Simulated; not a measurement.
Molecule: 1,3-thiazole-4-carbaldehyde, C₄H₃NOS (charge 0, singlet). SMILES: O=Cc1cscn1

Atoms: O1, C2, C3, C4, S5, C6, N7, H8, H9, H10. Bonds: O1-C2, C2-C3, C2-H8, C3-C4, C3-N7, C4-S5, C4-H9, S5-C6, C6-N7, C6-H10.

Optimised bond lengths (Å) and angles (degrees) at several levels: HF/def2-TZVP with the program; SVWN5/def2-TZVP with the program; r2SCAN/def2-TZVP with the program; B3LYP-D3(BJ)/def2-TZVP with the program; wB97X-V/def2-TZVP with the program.

```
coordinate  HF/def2-TZVP  SVWN5/def2-TZVP  r2SCAN/def2-TZVP  B3LYP-D3(BJ)/def2-TZVP  wB97X-V/def2-TZVP
----------  ------------  ---------------  ----------------  ----------------------  -----------------
O1-C2                  …            1.210             1.210                   1.208              1.206
C2-C3              1.481            1.458             1.471                   1.473              1.481
C2-H8                  …            1.122             1.110                   1.106              1.107
C3-C4                  …            1.373             1.375                   1.371              1.365
C3-N7                  …            1.359             1.372                   1.375              1.374
C4-S5                  …            1.684             1.697                   1.705              1.698
C4-H9                  …            1.090             1.079                   1.077              1.080
S5-C6                  …            1.726             1.735                   1.738              1.720
O1-C2-C3           123.8            123.8             123.9                   124.1              123.5
O1-C2-H8               …            122.4             122.3                   122.0              122.1
```

### Question
What belongs in the gaps?

### Answer

- O1-C2, HF/def2-TZVP: 1.182
- C2-H8, HF/def2-TZVP: 1.092
- C3-C4, HF/def2-TZVP: 1.345
- C3-N7, HF/def2-TZVP: 1.371
- C4-S5, HF/def2-TZVP: 1.704
- C4-H9, HF/def2-TZVP: 1.068
- S5-C6, HF/def2-TZVP: 1.718
- O1-C2-H8, HF/def2-TZVP: 121.9
